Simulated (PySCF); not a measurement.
Isomers of C4H9FO3Si.

All values: PBE0/pcSseg-1 (PySCF) at GFN2-xTB geometries, gas phase, one conformer each.

(1) Rank by the highest Hirshfeld charge on any atom, lowest value first.
A. `[CH3:1][C@@:2]1([O:3][CH2:4][F:5])[CH2:6][O:7][SiH2:8][O:9]1` with C1–C2–O3–C4 -67°, C2–O3–C4–F5 85°, C1–C2–C6–O7 138°, C2–C6–O7–Si8 -8°, C6–O7–Si8–O9 -1°, O7–Si8–O9–C2 12°
B. `[CH3:1][O:2][SiH2:3][O:4][C@@H:5]1[CH2:6][C@@H:7]([F:8])[O:9]1` with C1–O2–Si3–O4 -176°, O2–Si3–O4–C5 -174°, Si3–O4–C5–C6 87°
C. `[CH3:1][O:2][Si:3]([OH:4])(/[CH:5]=[CH:6]/[F:7])[O:8][CH3:9]` with C1–O2–Si3–O4 54°, O2–Si3–O4–H 144°, O2–Si3–C5–C6 117°, O2–Si3–O8–C9 57°
D. `[CH3:1][O:2][CH2:3][CH2:4][C:5](=[O:6])[O:7][SiH2:8][F:9]` with C1–O2–C3–C4 180°, O2–C3–C4–C5 180°, C3–C4–C5–O6 0°, C4–C5–O7–Si8 180°, C5–O7–Si8–F9 180°
E. `[CH3:1][O:2][C:3](=[O:4])[O:5][SiH2:6][C@@H:7]([CH3:8])[F:9]` with C1–O2–C3–O4 0°, O2–C3–O5–Si6 179°, C3–O5–Si6–C7 179°, O5–Si6–C7–C8 63°
F. `[F:1][C@H:2]1[CH2:3][O:4][C@H:5]([O:6][SiH3:7])[O:8][CH2:9]1` with O4–C5–O6–Si7 173°, F1–C2–C3–O4 76°, C2–C3–O4–C5 54°, C3–O4–C5–O6 65°, O4–C5–O8–C9 60°

(2) Rank by the highest IAO charge on any atom, highest value first.
A. `[CH3:1][O:2][C:3](=[O:4])[O:5][SiH2:6][C@@H:7]([CH3:8])[F:9]` with C1–O2–C3–O4 0°, O2–C3–O5–Si6 179°, C3–O5–Si6–C7 179°, O5–Si6–C7–C8 63°
B. `[CH3:1][O:2][CH2:3][CH2:4][C:5](=[O:6])[O:7][SiH2:8][F:9]` with C1–O2–C3–C4 180°, O2–C3–C4–C5 180°, C3–C4–C5–O6 0°, C4–C5–O7–Si8 180°, C5–O7–Si8–F9 180°
C. `[CH3:1][O:2][Si:3]([OH:4])(/[CH:5]=[CH:6]/[F:7])[O:8][CH3:9]` with C1–O2–Si3–O4 54°, O2–Si3–O4–H 144°, O2–Si3–C5–C6 117°, O2–Si3–O8–C9 57°
D. `[CH3:1][O:2][Si:3]([OH:4])(/[CH:5]=[CH:6]\[F:7])[O:8][CH3:9]` with C1–O2–Si3–O4 48°, O2–Si3–O4–H -167°, O2–Si3–C5–C6 143°, O2–Si3–O8–C9 -46°
E. `[F:1][C@H:2]1[CH2:3][O:4][C@@H:5]([O:6][SiH3:7])[O:8][CH2:9]1` with O4–C5–O6–Si7 -175°, F1–C2–C3–O4 174°, C2–C3–O4–C5 -58°, C3–O4–C5–O6 -66°, O4–C5–O8–C9 -59°
F. `[CH3:1][C@@:2]1([O:3][CH2:4][F:5])[CH2:6][O:7][SiH2:8][O:9]1` with C1–C2–O3–C4 -67°, C2–O3–C4–F5 85°, C1–C2–C6–O7 138°, C2–C6–O7–Si8 -8°, C6–O7–Si8–O9 -1°, O7–Si8–O9–C2 12°

(3) Rank by HOMO energy, lowest first.
A. `[CH3:1][O:2][SiH2:3][O:4]/[C:5](=[CH:6]/[F:7])[O:8][CH3:9]` with C1–O2–Si3–O4 56°, O2–Si3–O4–C5 172°, Si3–O4–C5–C6 179°, O4–C5–O8–C9 180°
B. `[CH3:1][O:2][Si:3]([OH:4])(/[CH:5]=[CH:6]\[F:7])[O:8][CH3:9]` with C1–O2–Si3–O4 48°, O2–Si3–O4–H -167°, O2–Si3–C5–C6 143°, O2–Si3–O8–C9 -46°
C. `[OH:1][CH2:2][C@@H:3]1[O:4][C@@H:5]([F:6])[CH2:7][O:8][SiH2:9]1` with H–O1–C2–C3 51°, O1–C2–C3–O4 -65°, C2–C3–O4–C5 178°, C3–O4–C5–F6 -55°, O4–C5–C7–O8 -51°, C5–C7–O8–Si9 36°
D. `[CH3:1][C@@:2]1([O:3][CH2:4][F:5])[CH2:6][O:7][SiH2:8][O:9]1` with C1–C2–O3–C4 -67°, C2–O3–C4–F5 85°, C1–C2–C6–O7 138°, C2–C6–O7–Si8 -8°, C6–O7–Si8–O9 -1°, O7–Si8–O9–C2 12°
E. `[CH3:1][C@@H:2]([O:3][SiH3:4])[C@@H:5]([F:6])[C:7](=[O:8])[OH:9]` with C1–C2–O3–Si4 -93°, C1–C2–C5–F6 72°, C2–C5–C7–O8 117°, C5–C7–O9–H 179°
F. `[CH3:1][O:2][C:3](=[O:4])[O:5][SiH2:6][C@@H:7]([CH3:8])[F:9]` with C1–O2–C3–O4 0°, O2–C3–O5–Si6 179°, C3–O5–Si6–C7 179°, O5–Si6–C7–C8 63°

## Answers

(1) F (+0.385 e), E (+0.402 e), B (+0.426 e), A (+0.473 e), D (+0.495 e), C (+0.514 e).

(2) C (+1.599 e), D (+1.583 e), B (+1.301 e), F (+1.218 e), A (+0.993 e), E (+0.863 e).

(3) F (-8.42 eV), D (-8.27 eV), E (-8.06 eV), B (-7.78 eV), C (-7.41 eV), A (-6.16 eV).

All values together:

| SMILES | μ (D) | HOMO (eV) | LUMO (eV) | lowest IAO charge (e) | highest IAO charge (e) | lowest Hirshfeld charge (e) | highest Hirshfeld charge (e) |
| --- | --- | --- | --- | --- | --- | --- | --- |
| COC(=O)O[SiH2][C@@H](C)F | 2.66 | -8.42 | 0.34 | -0.584 (O) | +0.993 (Si) | -0.266 (O) | +0.402 (Si) |
| F[C@H]1CO[C@@H](O[SiH3])OC1 | 1.07 | -7.94 | 0.19 | -0.645 (O) | +0.863 (Si) | -0.219 (O) | +0.387 (Si) |
| C[C@@H](O[SiH3])[C@@H](F)C(=O)O | 2.38 | -8.06 | -0.25 | -0.646 (O) | +0.872 (Si) | -0.264 (O) | +0.384 (Si) |
| COCCC(=O)O[SiH2]F | 1.30 | -7.56 | -0.18 | -0.593 (O) | +1.301 (Si) | -0.248 (O) | +0.495 (Si) |
| CO[SiH2]O/C(=C/F)OC | 1.15 | -6.16 | 1.19 | -0.639 (O) | +1.211 (Si) | -0.227 (O) | +0.435 (Si) |
| F[C@H]1CO[C@H](O[SiH3])OC1 | 2.82 | -7.87 | 0.17 | -0.651 (O) | +0.863 (Si) | -0.222 (O) | +0.385 (Si) |
| CO[SiH2]O[C@@H]1C[C@@H](F)O1 | 2.29 | -8.06 | 0.78 | -0.637 (O) | +1.212 (Si) | -0.228 (O) | +0.426 (Si) |
| CO[Si](O)(/C=C/F)OC | 0.75 | -7.69 | -0.07 | -0.804 (O) | +1.599 (Si) | -0.310 (O) | +0.514 (Si) |
| O[Si]1(CF)OCCCO1 | 2.38 | -7.89 | 1.08 | -0.782 (O) | +1.585 (Si) | -0.300 (O) | +0.513 (Si) |
| C[C@@]1(OCF)CO[SiH2]O1 | 1.29 | -8.27 | 0.33 | -0.650 (O) | +1.218 (Si) | -0.243 (O) | +0.473 (Si) |
| OC[C@@H]1O[C@@H](F)CO[SiH2]1 | 2.04 | -7.41 | 0.10 | -0.640 (O) | +0.996 (Si) | -0.233 (O) | +0.400 (Si) |
| CO[Si](O)(/C=C\F)OC | 0.96 | -7.78 | -0.11 | -0.798 (O) | +1.583 (Si) | -0.313 (O) | +0.508 (Si) |

Conformers: `[CH3:1][O:2][C:3](=[O:4])[O:5][SiH2:6][C@@H:7]([CH3:8])[F:9]` with C1–O2–C3–O4 0°, O2–C3–O5–Si6 179°, C3–O5–Si6–C7 179°, O5–Si6–C7–C8 63°; `[F:1][C@H:2]1[CH2:3][O:4][C@@H:5]([O:6][SiH3:7])[O:8][CH2:9]1` with O4–C5–O6–Si7 -175°, F1–C2–C3–O4 174°, C2–C3–O4–C5 -58°, C3–O4–C5–O6 -66°, O4–C5–O8–C9 -59°; `[CH3:1][C@@H:2]([O:3][SiH3:4])[C@@H:5]([F:6])[C:7](=[O:8])[OH:9]` with C1–C2–O3–Si4 -93°, C1–C2–C5–F6 72°, C2–C5–C7–O8 117°, C5–C7–O9–H 179°; `[CH3:1][O:2][CH2:3][CH2:4][C:5](=[O:6])[O:7][SiH2:8][F:9]` with C1–O2–C3–C4 180°, O2–C3–C4–C5 180°, C3–C4–C5–O6 0°, C4–C5–O7–Si8 180°, C5–O7–Si8–F9 180°; `[CH3:1][O:2][SiH2:3][O:4]/[C:5](=[CH:6]/[F:7])[O:8][CH3:9]` with C1–O2–Si3–O4 56°, O2–Si3–O4–C5 172°, Si3–O4–C5–C6 179°, O4–C5–O8–C9 180°; `[F:1][C@H:2]1[CH2:3][O:4][C@H:5]([O:6][SiH3:7])[O:8][CH2:9]1` with O4–C5–O6–Si7 173°, F1–C2–C3–O4 76°, C2–C3–O4–C5 54°, C3–O4–C5–O6 65°, O4–C5–O8–C9 60°; `[CH3:1][O:2][SiH2:3][O:4][C@@H:5]1[CH2:6][C@@H:7]([F:8])[O:9]1` with C1–O2–Si3–O4 -176°, O2–Si3–O4–C5 -174°, Si3–O4–C5–C6 87°; `[CH3:1][O:2][Si:3]([OH:4])(/[CH:5]=[CH:6]/[F:7])[O:8][CH3:9]` with C1–O2–Si3–O4 54°, O2–Si3–O4–H 144°, O2–Si3–C5–C6 117°, O2–Si3–O8–C9 57°; `[OH:1][Si:2]1([CH2:3][F:4])[O:5][CH2:6][CH2:7][CH2:8][O:9]1` with H–O1–Si2–C3 180°, O1–Si2–C3–F4 180°, O1–Si2–O5–C6 -153°, Si2–O5–C6–C7 47°, O5–C6–C7–C8 -60°, C6–C7–C8–O9 60°; `[CH3:1][C@@:2]1([O:3][CH2:4][F:5])[CH2:6][O:7][SiH2:8][O:9]1` with C1–C2–O3–C4 -67°, C2–O3–C4–F5 85°, C1–C2–C6–O7 138°, C2–C6–O7–Si8 -8°, C6–O7–Si8–O9 -1°, O7–Si8–O9–C2 12°; `[OH:1][CH2:2][C@@H:3]1[O:4][C@@H:5]([F:6])[CH2:7][O:8][SiH2:9]1` with H–O1–C2–C3 51°, O1–C2–C3–O4 -65°, C2–C3–O4–C5 178°, C3–O4–C5–F6 -55°, O4–C5–C7–O8 -51°, C5–C7–O8–Si9 36°; `[CH3:1][O:2][Si:3]([OH:4])(/[CH:5]=[CH:6]\[F:7])[O:8][CH3:9]` with C1–O2–Si3–O4 48°, O2–Si3–O4–H -167°, O2–Si3–C5–C6 143°, O2–Si3–O8–C9 -46°.

Cost: 12 timed runs behind this (PBE0/pcSseg-1 NMR shielding; inputs of 18 atoms) took 44 to 86 s of wall time each (median 68 s), on one thread of Arm Neoverse N1 or Arm Neoverse V1. The hosts were shared with other jobs.
